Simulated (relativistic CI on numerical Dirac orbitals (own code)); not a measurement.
## What each ingredient does to the levels of Ra86+

Base calculation: Dirac-Coulomb-Breit CI, orbitals from a KLI potential per configuration, QED by a radiative potential, unscaled Slater integrals.

Configurations in the expansion: 1s2, 1s.2s, 1s.2p, 1s.3s, 1s.3p, 1s.3d, 1s.4s, 1s.4p, 1s.4d, 1s.4f, 1s.5s, 1s.5p, 1s.5d, 1s.5f, 1s.5g, 1s.6s, 1s.6p, 1s.6d, 2s2. Levels of other configurations are missing.

The lowest level and the first level of each name with at least 55 % of one term (blank where a level has no safe partner in the second run):

| Level | Base (eV) | Shift (eV) |
| --- | --- | --- |
| 1s2 1S_0 | 0 | 0 |
| 1s.2s 3S_1 | 86715 | +2 |
| 1s.2p 3P°_1 | 86857 | +2 |
| 1s.2s 1S_0 | 86944 | +2 |
| 1s.2p 3P°_0 | 86947 | +2 |
| 1s.2p 3P°_2 | 90384 | +2 |
| 1s.2p 1P°_1 | 90445 | +2 |
| 1s.3s 3S_1 | 103899 | +3 |
| 1s.3p 3P°_1 | 103936 | +3 |
| 1s.3p 3P°_0 | 103959 | +3 |
| 1s.3s 1S_0 | 103960 | +3 |
| 1s.3p 3P°_2 | 104987 | +3 |
| 1s.3d 3D_2 | 104996 | +3 |
| 1s.3d 3D_1 | 105004 | +3 |
| 1s.3p 1P°_1 | 105006 | +3 |
| 1s.3d 3D_3 | 105273 | +3 |
| 1s.3d 1D_2 | 105278 | +3 |
| 1s.4s 3S_1 | 109739 | +3 |
| 1s.4p 3P°_1 | 109754 | +3 |
| 1s.4p 3P°_0 | 109763 | +3 |
| 1s.4s 1S_0 | 109764 | +3 |
| 1s.4p 3P°_2 | 110193 | +3 |

At this charge energies of transitions that change n are usually good to better than 1 %, and those within a shell (Δn = 0) to a few per cent.

One thing was changed in a second run, which moved the levels as shown. Which?
A. P86 correlation estimate
B. QED terms removed
C. Breit term removed
D. configuration mixing switched off

A. P86 correlation estimate. A correlation estimate moves all levels of a configuration together before mixing; mixed levels move by a weighted share.

LS names give the leading component of a level, which can be under half, so a name can repeat, a term be missing and a line seem to break the LS rules.

Run times: of two timed runs behind this, the shorter took 2.4 s of wall time and the longer 3.1 s, on one thread (processor not recorded).
